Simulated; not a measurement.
Start from `C[Si](C)(C)[Al]([F])[Cl]` and change one atom or group to get `[Li][O][Si](C)(C)C`.

PBE0-D4/def2-TZVP geometries, multiplicity 1. Each molecule was computed in one conformer, which needn't be the lowest.

```json
{"property": "HOMO energy (PBE/def2-TZVPP) / eV", "`C[Si](C)(C)[Al]([F])[Cl]`": "-6.44"}
{"property": "HOMO–LUMO gap (PBE/def2-TZVPP) / eV", "`C[Si](C)(C)[Al]([F])[Cl]`": "4.39"}
{"property": "size of the dipole moment (PBE/def2-TZVPP) / D", "`C[Si](C)(C)[Al]([F])[Cl]`": "3.18"}
{"property": "LUMO energy (ωB97M-V/def2-TZVPP) / eV", "`C[Si](C)(C)[Al]([F])[Cl]`": "0.33"}
{"property": "HOMO–LUMO gap (B3LYP/def2-TZVPP) / eV", "`C[Si](C)(C)[Al]([F])[Cl]`": "5.89"}
{"property": "HOMO energy (B3LYP/def2-TZVPP) / eV", "`C[Si](C)(C)[Al]([F])[Cl]`": "-7.38"}
```

Q: What does the change do to each property? (Best estimate.)

A: Computed: 
```csv
property,`[Li][O][Si](C)(C)C`,shift
HOMO energy (PBE/def2-TZVPP) / eV,-5.13,1.31
HOMO–LUMO gap (PBE/def2-TZVPP) / eV,3.50,-0.89
size of the dipole moment (PBE/def2-TZVPP) / D,6.55,3.37
LUMO energy (ωB97M-V/def2-TZVPP) / eV,-0.67,-1.00
HOMO–LUMO gap (B3LYP/def2-TZVPP) / eV,4.91,-0.98
HOMO energy (B3LYP/def2-TZVPP) / eV,-6.29,1.09
```

With PBE0 the HOMO rises by 1.07 eV and the LUMO rises by 0.21 eV, so the gap narrows by about 0.86 eV. PBE moves the HOMO by 1.31 eV and ωB97M-V by 0.73 eV. Dipoles are sizes alone; their direction can turn.

B3LYP here is the variant with VWN-RPA as its local correlation; programs differ in this.

Positive LUMOs are unbound, so they and the gaps depend on the basis.

Wall-clock times of runs on species here (15 to 16 atoms): PBE0-D4/def2-TZVPP single point (2 runs), 3.9 to 8.1 s each; B97M-V/def2-TZVPP single point (2 runs), 6.5 to 10 s each; wB97M-V/def2-TZVPP single point (2 runs), 10 to 14 s each; PBE0-D4/def2-TZVP relaxation (2 runs), 28 s each; PBE0-D4/def2-TZVP vibrational analysis (2 runs), 2.3 to 3.7 min each. They ran on one NVIDIA H100 GPU, with 2 threads of AMD EPYC 7R13 (where recorded). Some hosts and some GPUs were shared, and the program was a development build.
